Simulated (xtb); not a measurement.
CAuO, charge +1, singlet, from a rough starting geometry (GFN-xTB shapes and energies of metal compounds can be far from the true ones) (the multiplicity is a formal guess).

The xtb input:
```
$ xtb mol.xyz --gfn 2 --chrg 1 --opt vtight --json

# file mol.xyz
3

Au    -1.03267240    -0.83744207    -0.89843963
O      0.85467627     0.70759413     0.75387754
C      0.13341398     0.10522813     0.17745531
```

Task: What does this run give for the HOMO-LUMO gap, total energy at the end of the optimisation?

Result: 
```
Property                                         Result
-------------------------------------------  ----------
HOMO-LUMO gap                                   3.76 eV
total energy at the end of the optimisation  -9.5369 Eh
```
